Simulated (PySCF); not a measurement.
## Basis and Hamiltonian dependence of the excitation energy of Po+

Po+ [Xe] 4f14 5d10 6s2 6p3 (4S) → Po+ [Xe] 4f14 5d10 6s1 6p3 7s1 (6S). All values are computed (PySCF 2.14, energy differences of UHF-based or UKS calculations, no spin-orbit coupling). Values in eV.

```
                                                                               basis    Hamiltonian  functions     UHF     LDA    PBE0  MP2 (valence)  CCSD(T) (valence)
                                                      aug-cc-pwCVDZ-PP with ECP60MDF            ECP         48  16.890  19.594  18.940         17.551                n/a
                             def2-QZVPPD with the def2 core potential (60 electrons)            ECP         91  16.886  19.586  18.933         17.772             17.881
                                                        aug-cc-pVQZ-PP with ECP60MDF            ECP         92  16.888  19.590  18.935         17.772             17.881
                   x2c-TZVPPall with one added diffuse shell each of s, p, d, f type  spin-free X2C         99  16.998  19.614  18.995         17.748             17.874
aug-cc-pVQZ-PP with one added diffuse shell each of s, p, d, f, g type with ECP60MDF            ECP        117  16.887  19.588  18.934         17.772                n/a
                                                                   aug-cc-pwCVTZ-DK3  spin-free X2C        125  16.889  19.550  18.917         17.727             17.844
                 aug-cc-pwCVTZ-DK3 with one added diffuse shell each of s, d, f type  spin-free X2C        138  16.886  19.550  18.916         17.726                n/a
```

Q: Estimate the row for aug-cc-pVTZ-PP with one added diffuse shell each of d, f type with ECP60MDF (ECP, 67 functions).

A: From the rows with the same Hamiltonian and similar size; the calculation gives UHF 16.89; LDA 19.59; PBE0 18.93; MP2 (valence) 17.66; CCSD(T) (valence) 17.79 (eV).

Frozen in the all-electron rows: valence: [Xe] 4f14 5d10; with a core potential, the same shells as far as they lie outside it.

Spin-orbit coupling is strong in these open shells (close to jj coupling), so the scalar numbers refer to model states.
